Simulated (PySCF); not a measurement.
Several species in one continuum solvent.

All values: CAM-B3LYP/def2-SVPD (PySCF, non-relativistic), each on one gas-phase PBE0-D3(BJ)/def2-SVP geometry that isn't relaxed in the solvent. The solvent is an IEF-PCM continuum (Bondi radii, 1.10 Å for H, scaled by 1.2). Specific hydrogen bonds and non-electrostatic terms are outside this model.

**Question.** Order them by E(solvent) − E(gas) in methanol (ε = 32.61), most negative first (kcal/mol).
A. `[CH3:1][C@H:2]1[CH2:3][CH2:4][O:5][CH2:6]1` with C1–C2–C3–C4 142°, C2–C3–C4–O5 6°, C3–C4–O5–C6 -29°, C4–O5–C6–C2 42° (3-methyltetrahydrofuran)
B. `[CH:1]#[C:2]/[CH:3]=[CH:4]\[O:5][CH2:6][CH:7]=[O:8]` with C3–C4–O5–C6 180°, C4–O5–C6–C7 -178°, O5–C6–C7–O8 179°
C. `[NH2:1][SiH2:2][NH:3][c:4]1[cH:5][cH:6][cH:7][cH:8][cH:9]1` with H–N1–Si2–N3 -74° and 139°, N1–Si2–N3–C4 162°, Si2–N3–C4–C5 7°

**Answer.** B (-9.4), C (-6.0), A (-3.3).

```tsv
SMILES	charge	ΔE (kcal/mol)	polarisation term (kcal/mol)	HOMO shift (eV)	dipole gas (D)	dipole solvent (D)	atoms	lowest singlet, gas (eV)	lowest singlet, solvent (eV)
C#C/C=C\OCC=O	0	-9.4	-11.3	+0.07	2.01	2.75	14	4.27	4.41
N[SiH2]Nc1ccccc1	0	-6.0	-6.8	-0.09	2.21	2.85	19	4.89	4.84
C[C@H]1CCOC1	0	-3.3	-3.8	-0.06	1.74	2.28	16	7.10	7.13
```

The polarisation term is half the interaction of the solute with the induced surface charges. Singlets are vertical TDDFT energies (frozen core, non-equilibrium response), the lowest in each medium.

Time and hardware: 6 timed runs behind this (TDDFT CAM-B3LYP/def2-SVPD; inputs of 14 to 19 atoms) took 50 s to 2.3 min of wall time each (median 70 s), on one thread of Arm Neoverse V1 (where recorded). Some hosts were shared with other jobs, which can slow a run.
